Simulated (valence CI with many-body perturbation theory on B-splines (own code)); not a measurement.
Values are calculated unless marked as measured or tabulated.
**At³⁶⁺: what each term of the Hamiltonian does**

Method: relativistic CI+MBPT: three valence electrons over a frozen Dirac-Fock core [Kr] 4d10, a basis of 8 s, 8 p, 9 d, 9 f, 6 g, 3 h, 2 i functions for each j, with the one-electron correlation potential Σ1, the two-electron term Σ2, the three-electron term Σ3, Breit, model QED; selected CI, second order for the rest (own B-spline code, finite nucleus).

The last digits are not significant, and no measured levels were compared; by estimate large intervals hold to a few tenths of a per cent, small ones and those within an open d or f shell to about a per cent. Core correlation moves these levels by up to 7500 cm⁻¹, and in measured spectra 5 to 20 % of such shifts remained as error; rates that hang on mixing are uncertain with them. The list stops below the first excitations out of the core. Only levels of the ground parity were solved; by the run's estimate the other parity begins above the list, which can be wrong where configurations are misplaced.

Each rung adds one term. CI alone is the Dirac-Coulomb CI over the frozen core; QED comes last and gives the full result, which names the levels. Energies are above (4f5/2^3) J=9/2 on the same rung, in cm⁻¹.

Levels are named by their leading jj configuration (3d3/2^4 stands for four electrons in 3d with j = 3/2), which in mixed levels can hold well under half, so a name can repeat and another be missing. Letters in brackets count levels of one name in rising energy.

| Level | CI alone |
| --- | --- |
| (4f5/2^3) J=3/2 | 50400 |
| (4f5/2^2 4f7/2) J=11/2 [a] | 59961 |
| (4f5/2^3) J=5/2 | 78928 |
| (4f5/2^2 4f7/2) J=9/2 [a] | 89683 |
| (4f5/2^2 4f7/2) J=13/2 | 98210 |
| (4f5/2^2 4f7/2) J=5/2 [a] | 106483 |
| (4f5/2^2 4f7/2) J=3/2 [a] | 106438 |
| (4f5/2^2 4f7/2) J=7/2 [a] | 109091 |
| (4f5/2^2 4f7/2) J=15/2 | 124892 |
| (4f5/2^2 4f7/2) J=7/2 [b] | 128333 |
| (4f5/2^2 4f7/2) J=11/2 [b] | 147807 |
| (4f5/2^2 4f7/2) J=1/2 | 147192 |
| (4f5/2^2 4f7/2) J=3/2 [b] | 148959 |
| (4f5/2^2 4f7/2) J=5/2 [b] | 150966 |
| (4f5/2 4f7/2^2) J=13/2 [a] | 150955 |
| (4f5/2^2 4f7/2) J=9/2 [b] | 153120 |

What do these energies become with core correlation, Breit and QED?

(4f5/2^3) J=3/2 48602 (-1798); (4f5/2^2 4f7/2) J=11/2 [a] 59534 (-427); (4f5/2^3) J=5/2 76588 (-2340); (4f5/2^2 4f7/2) J=9/2 [a] 88196 (-1487); (4f5/2^2 4f7/2) J=13/2 95872 (-2339); (4f5/2^2 4f7/2) J=5/2 [a] 104241 (-2242); (4f5/2^2 4f7/2) J=3/2 [a] 105607 (-831); (4f5/2^2 4f7/2) J=7/2 [a] 106885 (-2207); (4f5/2^2 4f7/2) J=15/2 120428 (-4464); (4f5/2^2 4f7/2) J=7/2 [b] 125411 (-2922); (4f5/2^2 4f7/2) J=11/2 [b] 143377 (-4430); (4f5/2^2 4f7/2) J=1/2 144105 (-3087); (4f5/2^2 4f7/2) J=3/2 [b] 144926 (-4033); (4f5/2^2 4f7/2) J=5/2 [b] 147182 (-3784); (4f5/2 4f7/2^2) J=13/2 [a] 148420 (-2535); (4f5/2^2 4f7/2) J=9/2 [b] 149124 (-3996).

How does the ionisation energy move along the ladder, and which term matters most?

CI alone 1490.9, + Σ1 1494.7, + Σ2 1501.6, + Σ3 1501.7, + Breit 1501.3, + QED 1501.5 eV. The largest step is Σ2, 6.9 eV. NIST lists 1510 ± 70 eV (theoretical).

Run time: a run of the calculation behind this needed 1.8 min of wall time on one thread of Arm Neoverse V1. The host was shared with other jobs.
